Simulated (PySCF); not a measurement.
Compound: C5H8F2SSi.
Numbering: `[F:1]/[CH:2]=[C:3](/[F:4])[C@@H:5]1[SiH2:6][CH2:7][C@H:8]1[SH:9]`

Probes without a nucleus sit at each ring's centroid and 1 Å off its mean plane on both sides; NICS is minus the shielding there, NICSzz its component along the normal. Level: GIAO PBE0/pcSseg-1 (PySCF, non-relativistic, gas phase) on the GFN2-xTB geometry, one conformer.

Ring bond lengths (Å), with Mayer bond orders in brackets: C5–Si6 1.940 (0.83), Si6–C7 1.910 (0.93), C7–C8 1.536 (0.95), C8–C5 1.543 (0.90).

Problem. Give the NICS values of each ring in ppm.

Solution. 
| ring | type | NICS(0) | NICS(1), two faces | NICS(1)zz, two faces | rms pucker (Å) | centre to ring atoms, mean (Å) |
| --- | --- | --- | --- | --- | --- | --- |
| C5–Si6–C7–C8 | 4-membered ring with Si; formal bonds all single | -1.3 | -1.5 / -1.1 | 4.1 / 1.5 | 0.10 | 1.22 |

Problem. What can be read from them?

Solution. 
- C5–Si6–C7–C8: mean NICS(1)zz 2.8 ppm, near zero. C5, Si6, C7, C8 have four or more neighbours, so the value isn't read as a sign of a π ring current.

The values belong to the conformer `[F:1]/[CH:2]=[C:3](/[F:4])[C@@H:5]1[SiH2:6][CH2:7][C@H:8]1[SH:9]`: C2–C3–C5–Si6 55°, H–S9–C8–C7 57°.

Timing: the PBE0/pcSseg-1 NMR shielding run behind this (17 atoms in its input) took 72 s (wall time) on one thread of Arm Neoverse N1, with a peak memory of 0.93 GiB. The host was shared with other jobs.
